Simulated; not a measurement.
K I, configuration [Ar] 4p1 (not the ground configuration). Calculated with a radial shooting solver on a logarithmic mesh with Libxc functionals: scalar-relativistic Kohn-Sham, BLYP, spin-polarised, spherical densities, finite nucleus; open shells are filled with parallel spins first; Fermi nuclear charge, rms radius 3.4349 fm.

X-ray form factor f0, the Fourier transform of the density (f0(0) = 19):

| sin(theta)/lambda (1/angstrom) | f0 (electrons) |
|---|---|
| 0.05 | 18.038 |
| 0.1 | 16.648 |
| 0.15 | 15.264 |
| 0.2 | 13.761 |
| 0.25 | 12.293 |
| 0.3 | 10.998 |
| 0.4 | 9.079 |
| 0.5 | 7.895 |
| 0.6 | 7.120 |
| 0.8 | 5.947 |
| 1 | 4.848 |
| 1.25 | 3.630 |
| 1.5 | 2.725 |
| 2 | 1.754 |

Run time: the calculation behind this took 0.15 s of wall time on one thread (processor not recorded).
